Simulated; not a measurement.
Reactions of C$_{3}$H$_{10}$BN (`CCBNC`).

Gas-phase electronic energies from the program, PBE0-D4/def2-TZVP geometries. CCSD(T)/CBS adds triple-zeta CCSD(T) − MP2 to the extrapolated MP2 energy (def2 sets, frozen cores). This one scheme is used for every species. Functionals use def2-TZVPP. def2 core potentials past Kr. For Cd, Ga, Ge, In, Se, Sn outer-core shells are correlated without core-valence functions, which leaves a few kJ/mol of doubt a bond. Scalar relativity is left out up to krypton. Each species was taken in one conformer, which may not be the lowest.

```json
{"reaction": "`CCBNC` + `[CH3][In]([Cl])[SeH]` → `CCB[SeH]` + `C[NH][In]([CH3])[Cl]`", "CCSD(T)/CBS(def2) (kJ/mol)": "?"}
{"reaction": "`CCBNC` + `[SiH3]B[SiH2][SiH3]` → `CCBB[SiH3]` + `CN[SiH2][SiH3]`", "CCSD(T)/CBS(def2) (kJ/mol)": "107"}
{"reaction": "`CCBNC` + `[F][Sn][SH]` → `C[S][Sn][F]` + `CBNC`", "CCSD(T)/CBS(def2) (kJ/mol)": "5"}
{"reaction": "`CCBNC` + `[CH3][Ga]([F])[SH]` → `C[S][Ga]([CH3])[F]` + `CBNC`", "CCSD(T)/CBS(def2) (kJ/mol)": "?"}
{"reaction": "`CCBNC` + `C[CH](C)[GeH3]` → `CC[BH][GeH3]` + `CNC(C)C`", "CCSD(T)/CBS(def2) (kJ/mol)": "192"}
{"reaction": "`CCBNC` + `CC` → `CCBCC` + CH₃NH₂", "CCSD(T)/CBS(def2) (kJ/mol)": "154"}
{"reaction": "`CCBNC` + `OBN[SiH3]` → `CCBN[SiH3]` + `CNBO`", "CCSD(T)/CBS(def2) (kJ/mol)": "13"}
{"reaction": "`CCBNC` + `C=CC(=O)O` → `CCBC(=O)O` + `C=CNC`", "CCSD(T)/CBS(def2) (kJ/mol)": "172"}
{"reaction": "`CCBNC` + CH₃SH → `CCBSC` + CH₃NH₂", "CCSD(T)/CBS(def2) (kJ/mol)": "50"}
{"reaction": "`CCBNC` + `[OH][Cd][F]` → `CNBO` + `C[CH2][Cd][F]`", "CCSD(T)/CBS(def2) (kJ/mol)": "?"}
```

Fill in the missing values. (Best estimate.)

The calculation gave: `CCBNC` + `[CH3][In]([Cl])[SeH]` → `CCB[SeH]` + `C[NH][In]([CH3])[Cl]`: +161.5 kJ/mol; `CCBNC` + `[CH3][Ga]([F])[SH]` → `C[S][Ga]([CH3])[F]` + `CBNC`: +12.2 kJ/mol; `CCBNC` + `[OH][Cd][F]` → `CNBO` + `C[CH2][Cd][F]`: -97.6 kJ/mol.

Largest T1 diagnostic: 0.017, for `[OH][Cd][F]`.

Wall times of runs on species here (4 to 16 atoms): PBE0-D4/def2-TZVPP single point (28 runs), 0.35 to 14 s each on 2 to 4 threads, plus one NVIDIA H100 GPU for one of the runs; CCSD(T)/def2-TZVPP single point (28 runs), 1.4 s to 20 min each on 2 to 4 threads, plus one NVIDIA H100 GPU for 2 of the runs. They ran on various AMD EPYC, Arm Neoverse and Intel Xeon processors (where recorded). Some hosts and some GPUs were shared, and the program was a development build.
